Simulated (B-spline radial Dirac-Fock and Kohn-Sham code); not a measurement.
## Elastic scattering of 50 keV electrons by the free thorium atom

Level of theory: relativistic (Dirac) partial waves in the static field of the Dirac-Fock atom with Furness-McCarthy exchange, without polarisation or absorption potentials; a B-spline atomic structure program.

Input file task.json (cfg lists n, l and occupation; rrms is the nuclear radius in fm):

```json
{"items": [{
  "Z": 90,
  "q": 0,
  "cfg": [[1, 0, 2], [2, 0, 2], [2, 1, 6], [3, 0, 2], [3, 1, 6], [3, 2, 10], [4, 0, 2], [4, 1, 6], [4, 2, 10], [4, 3, 14], [5, 0, 2], [5, 1, 6], [5, 2, 10], [6, 0, 2], [6, 1, 6], [6, 2, 2], [7, 0, 2]],
  "A": 232,
  "rrms": 5.7848,
  "do": "elastic",
  "energies": [[50000, 0]],
  "theta": [0, 1, 2, 3, 5, 7, 10, 15, 20, 25, 30, 40, 50, 60, 70, 80, 90, 100, 110, 120, 130, 140, 150, 160, 170, 180]
}]}
```

Launch: `python xray2_run.py task.json out`

```tsv
θ (°)	dσ/dΩ (Å²/sr)	Sherman function
0	390	0.000
1	95.4	0.000
2	22.1	0.000
3	7.71	0.000
5	1.78	0.000
7	0.641	0.000
10	0.210	0.000
15	0.0591	-0.002
20	0.0236	-0.002
25	0.0111	0.003
30	0.00593	0.015
40	0.00224	0.056
50	0.00109	0.087
60	0.000632	0.072
70	0.000420	-0.005
80	0.000310	-0.124
90	0.000247	-0.252
100	0.000209	-0.359
110	0.000186	-0.425
120	0.000171	-0.445
130	0.000163	-0.423
140	0.000157	-0.368
150	0.000154	-0.292
160	0.000153	-0.201
170	0.000152	-0.102
180	0.000152	0.000
```

The total elastic cross section is 0.496 Å², the first transport cross section 0.00516 Å² and the second, weighted with (3/2) sin²θ, 0.0102 Å². The mean deflection is ⟨1 − cos θ⟩ = 0.0104, and 0.23 % of the collisions scatter beyond 90°.

Phase shifts modulo π (rad) for κ = −1 to −5: -0.857, 0.824, 0.031, -0.491, -0.866.

Values without a named source are computed, but for edge energies of neutral atoms, which are taken from tables.
